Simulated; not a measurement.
`CC(N)[SiH2]N` + SiH₄ → `N[SiH2]C(N)[SiH3]` + CH₄  (formal exchange of groups at a C–C bond)

Isolated molecules relaxed with PBE0-D4/def2-TZVP; ΔE leaves out vibrations. CCSD(T)/CBS adds triple-zeta CCSD(T) − MP2 to the extrapolated MP2 energy (def2 sets, frozen cores). This one scheme is used for every species. DFT in def2-TZVPP. Each species was taken in one conformer, which may not be the lowest.

| species | PBE0-D4 energy (Eh) |
| --- | --- |
| `CC(N)[SiH2]N` | -480.99780 |
| SiH₄ | -291.75788 |
| `N[SiH2]C(N)[SiH3]` | -732.29421 |
| CH₄ | -40.47612 |

Work out ΔE.

ΔE = (-732.29421) + (-40.47612) − (-480.99780) − (-291.75788) = -0.01465 Eh = -0.40 eV. CCSD(T)/CBS gives -0.37 eV.

Largest T1 diagnostic among the species: 0.011.

The D4 term adds −0.04 eV with B3LYP and −0.02 eV with PBE0; it sums over pairs of atoms, weighted by their polarisabilities, and B3LYP, whose exchange is more repulsive, gets the larger term. In def2-TZVPP, CCSD(T) changes the Hartree–Fock value by −0.08 eV (the triples alone add −0.02 eV) and MP2 changes it by −0.10 eV.

B3LYP here is the variant with VWN-RPA as its local correlation; programs differ in this.

Wall-clock times of runs on species here: PBE0-D4/def2-TZVP relaxation (4 runs), 0.85 to 36 s each. They ran on 2 to 4 threads of AMD EPYC 7R13 or Arm Neoverse V2 (where recorded), plus one NVIDIA H100 GPU for one of the runs. Some shared hosts and GPUs; development build.
